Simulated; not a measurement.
Cost and result up the ladder for the cluster BC7 (8 atoms). Charge 0, multiplicity 2. Geometry: PBE-D4/def2-SVP.

Cartesian coordinates in Å:
```
B 1.0829 0.0066 0.7521
C 1.4120 -0.3902 -0.6973
C -1.0226 0.2033 -1.2601
C 0.9496 1.3147 -0.0463
C -1.6065 -0.3331 -0.2680
C -1.1460 -0.6826 0.9730
C -0.0406 -0.6191 1.5935
C 0.3711 0.5004 -1.0469
```

The program on 4 threads of Arm Neoverse V2 on a shared host. Times are rough, and most runs start from the orbitals of an earlier one. PBE0-D4/def2-TZVP serves as the yardstick here, not as an exact answer. Binding counts from free atoms at the same level (B doublet, C triplet; other spins of the atoms weren't run), without zero-point energy or a counterpoise term.

Another isomer (doublet) lies 3.22 eV lower at PBE0-D4/def2-TZVP; other spin states weren't run for this one.

Run but left out: HF/def2-TZVP, CCSD(T)/def2-SVP (⟨S²⟩ 3.21 to 3.24, where a pure state has 0.75).

```tsv
level	functions	wall time	binding energy per atom (eV)	difference from PBE0-D4/def2-TZVP (eV)
LDA (SPW92)/def2-TZVP	248	2.5 s	6.49	1.06
PBE-D4/def2-TZVP (with forces)	248	5.5 s	5.74	0.31
PBE0-D4/def2-TZVP	248	17 s	5.43	0.00
r2SCAN-D4/def2-TZVP	248	25 s	5.39	-0.05
```
